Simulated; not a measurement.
C3H9NSi can be A, `CC(C)=N[SiH3]`, or B, `CC(=N)C[SiH3]`.

Gas-phase electronic energies from the program, PBE0-D4/def2-TZVP geometries. CCSD(T)/CBS is the MP2 limit (def2-TZVPP, def2-QZVPP) plus CCSD(T) − MP2 in def2-TZVPP, frozen cores. DFT in def2-TZVPP. B3LYP here is the variant with VWN-RPA as its local correlation; programs differ in this. Each species was taken in one conformer, which may not be the lowest.

(1) Which isomer does CCSD(T)/CBS put lower? Give the gap. (Estimate.)

(2) Give E(B) − E(A) in kJ/mol with B2PLYP, PBE0-D4, B3LYP-D4, HF/def2-TZVPP, ωB97M-V, PBE-D4, r2SCAN-D4. (Best estimate.)

Largest T1 diagnostic: 0.012.

## Answers

(1) The program gave: A, by 30.3 kJ/mol.

(2) The calculation gave: B2PLYP 34.7, PBE0-D4 28.7, B3LYP-D4 35.0, HF/def2-TZVPP 40.7, ωB97M-V 31.2, PBE-D4 28.1, r2SCAN-D4 33.2. None reverses the order clearly.

In def2-TZVPP, CCSD(T) changes the Hartree–Fock value by −11.5 kJ/mol (the triples alone add −0.7 kJ/mol) and MP2 changes it by −9.3 kJ/mol.

Wall times of runs on species here (14 atoms): PBE-D4/def2-TZVPP single point (2 runs), 3.3 to 3.8 s each; CCSD(T)/def2-TZVPP single point (2 runs), 4.3 to 5.3 min each. They ran on 4 threads of Arm Neoverse V1. The hosts were shared, so the times are rough. The program was a development build.
